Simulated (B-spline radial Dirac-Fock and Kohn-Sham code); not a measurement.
## How core holes in Fm decay

System: neutral fermium, [Rn] 5f12 7s2.

These are calculated numbers from a radial B-spline solver; the model is independent-particle radiative and Coulomb Auger rates from relativistic LDA hole-state orbitals, with Dirac-Fock energies.

Partial widths are in eV. Coster-Kronig decay leaves a hole in the same principal shell; its rates are the weakest part of the model, often 1.5 to 2.5 times too large and more for N holes. Holes without an open Auger channel, or with an unreliable SCF state, are not listed.

```
 hole  radiative  Auger  Coster-Kronig  total  fluorescence yield  lifetime (fs)
   1s        127   2.42              0    129               0.981        0.00510
   2s       3.79   2.36           11.3   17.5               0.217         0.0376
2p1/2       6.42   3.15           2.67   12.2               0.525         0.0537
2p3/2       5.28   5.04              0   10.3               0.511         0.0638
   3s      0.196   1.86           18.4   20.5                   ?              ?
3p1/2      0.205   1.95           14.6   16.8              0.0122         0.0392
3p3/2      0.231   2.93           9.02   12.2              0.0190         0.0540
3d3/2      0.320   4.06          0.463   4.84              0.0661          0.136
3d5/2      0.292   4.38              0   4.67              0.0625          0.141
   4s     0.0134  0.608           15.4   16.0            0.000839         0.0411
4p1/2     0.0160  0.648           11.8   12.4             0.00129         0.0529
4p3/2     0.0108  0.749           9.10   9.86             0.00109         0.0668
4d3/2    0.00755  0.894           5.36   6.27             0.00120          0.105
4d5/2    0.00586   1.02           5.83   6.86            0.000854         0.0960
```

Q: What are the fluorescence yield and the lifetime of the 3s hole?

A: The yield is the radiative width over the total, 0.00955, and the lifetime is ħ/Γ = 0.0321 fs.
